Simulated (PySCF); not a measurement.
All values below come from PySCF with B3LYP-D3(BJ)/def2-TZVP. All species are isolated molecules in the gas phase. One relaxed conformer stands for a flexible species; it need not be the lowest. B3LYP has the VWN-RPA correlation part, as in Gaussian. Excitations are Tamm–Dancoff values on a coarser integration grid. The basis has no diffuse functions, so Rydberg states are missing or too high.

Reference species (SMILES): `N#CC(=C)C[SiH3]` (neutral, multiplicity 1).

The T1 excitation (TDA) comes out as 3.62 eV and the brightest of the four lowest singlets (TDA) is 6.20 eV.

Changed species: `C/C([SiH3])=C\C#N`.

**Question.** What does the change do to the T1 excitation (TDA) and brightest of the four lowest singlets (TDA)?

**Answer.** the T1 excitation (TDA) decreases by 0.02 eV, to 3.60 eV; the brightest of the four lowest singlets (TDA) falls by 0.07 eV, to 6.13 eV.
